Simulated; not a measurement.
# One elementary step

Start structure (C2H9NSi, closed shell), relaxed at PBE0-D4/def2-TZVP:

Si1  (0.438, 0.533, 1.479)
N2  (0.164, -0.107, -0.091)
C3  (-0.602, -1.314, -0.276)
C4  (0.189, 0.747, -1.253)
H5  (0.831, 1.613, -1.078)
H6  (-0.719, 1.268, 2.082)
H7  (1.571, 1.492, 1.391)
H8  (0.761, -0.600, 2.385)
H9  (-0.537, -1.948, 0.611)
H10  (-0.212, -1.889, -1.125)
H11  (-1.667, -1.116, -0.473)
H12  (0.592, 0.204, -2.118)
H13  (-0.809, 1.117, -1.532)
(Å)

The step: C₂H₉NSi (CN(C)[SiH3]) → C₂H₅N (C=NC) + SiH₄; bonds formed: Si1–H5; bonds broken: Si1–N2, C4–H5. Program: an electronic-structure code. Basis: def2-TZVPP and def2-QZVPP. Cores are frozen in the correlated methods. Extrapolation: Hartree–Fock as exp(−7.88 √X), correlation as X^−2.97. Energies below are by CCSD(T) at an estimated basis limit (MP2 extrapolated from triple and quadruple zeta, plus CCSD(T) − MP2 in triple zeta).

(1) What are the electronic barrier and the energy of the step, from the start structure to the end structure? (An estimate is asked for; the value comes from the calculation.)

The T1 diagnostic stays at or below 0.021.

Results:

(1) Computed: Barrier 83.41 kcal/mol; step energy 33.44 kcal/mol (uphill); reverse barrier, their difference, 49.97 kcal/mol. Barrier and step energy count from the start structure, the reverse barrier from the end structure.

The saddle point: One imaginary mode of 964i cm⁻¹.
```json
{"pair": "Si1–H5", "start (Å)": "2.80", "saddle (Å)": "1.75", "end (Å)": "1.48"}
{"pair": "Si1–N2", "start (Å)": "1.72", "saddle (Å)": "1.83", "end (Å)": "2.92"}
{"pair": "C4–H5", "start (Å)": "1.09", "saddle (Å)": "1.94", "end (Å)": "3.13"}
```

Zero-point energy (harmonic, PBE0-D4): ZPE is 67.22 kcal/mol at the start and 63.07 kcal/mol at the saddle, so the barrier goes from 83.41 to 79.26 kcal/mol.

First-order rate constant out of the start structure at 298 K by transition-state theory, with harmonic vibrational free energies alone and no tunnelling: ΔA‡ = 79.65 kcal/mol, so k = (kB T/h) exp(−ΔA‡/kB T) ≈ 10^-46 s⁻¹ (an order of magnitude at best: rotation, the number of equivalent paths and anharmonicity are left out).

For scale, one of the runs: CCSD(T)/def2-TZVPP, 261 basis functions, launched by `dft run in.yaml --threads 4 --pin off --events-out ev --progress --plain --max-ram 9574MiB`. Time: 2.4 min of wall clock on 4 CPU threads of an Arm Neoverse V1; the host was shared. Peak host memory: 6.2 GiB.
